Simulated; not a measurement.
Results of a calculation; reference values are marked as such.
Ts, configuration [Rn] 5f14 6d10 7s2 7p5 (a chosen configuration; the ground configuration is not known).

Code: a radial shooting solver on a logarithmic mesh with Libxc functionals. Model: scalar-relativistic Kohn-Sham, PBEsol, spin-polarised, spherical densities, finite nucleus; open shells are filled with parallel spins first (spin-orbit coupling, left out, can overturn this in heavy ions); Fermi nuclear charge, rms radius 6.13 fm (estimated from 0.836 A^(1/3) + 0.57 fm); hard spherical wall at 15 bohr.

Energy parts (hartree):
total: -52876.9722
kinetic: 73064.6903
electron-nucleus: -143674.7350
Hartree: 18465.0863
exchange-correlation: -732.0139

Orbitals (lengths in bohr, moments of r in powers of bohr):
orbital  occ.  eigenvalue (hartree)   <1/r>
1s up       1             -7982.243   211.6
1s down     1             -7982.243   211.6
2s up       1             -1663.251   49.89
2s down     1             -1663.251   49.89
2p up       3             -1206.043   33.37
2p down     3             -1206.043   33.37
3s up       1             -451.0552   17.50
3s down     1             -451.0550   17.50
3p up       3             -329.8808   13.09
3p down     3             -329.8806   13.09
3d up       5             -263.1860   11.66
3d down     5             -263.1858   11.66
4s up       1             -132.1815   7.609
4s down     1             -132.1812   7.609
4p up       3             -93.06089   5.984
4p down     3             -93.06057   5.984
4d up       5             -67.75210   5.321
4d down     5             -67.75177   5.321
4f up       7             -45.15498   4.944
4f down     7             -45.15466   4.944
5s up       1             -36.19559   3.624
5s down     1             -36.19501   3.624
5p up       3             -23.00388   2.892
5p down     3             -23.00333   2.892
5d up       5             -13.61393   2.478
5d down     5             -13.61326   2.478
6s up       1              -7.57779   1.695
6s down     1              -7.57634   1.695
5f up       7              -5.14938   2.067
5f down     7              -5.14849   2.067
6p up       3              -3.79008   1.298
6p down     3              -3.78872   1.298
6d up       5              -1.14795  0.9609
6d down     5              -1.14374  0.9631
7s up       1              -0.91069  0.6919
7s down     1              -0.89771  0.6953
7p up       3              -0.23671  0.4437
7p down     2              -0.21721  0.4424
7d up       0               0.03489  0.1609
7d down     0               0.03928  0.1520
6f up       0               0.08875  0.1128
6f down     0               0.09011  0.1112

The highest occupied level is 7p down at -5.911 eV. Spin moment in Bohr magnetons: 1. Summed over all electrons, <r^2> = 97.19 bohr^2, which gives a Langevin (diamagnetic) susceptibility term of -77 x 10^-6 cm^3/mol. The pressure on the wall is 0.00000400 GPa.

The calculation behind this took 0.52 s on one thread (processor not recorded).
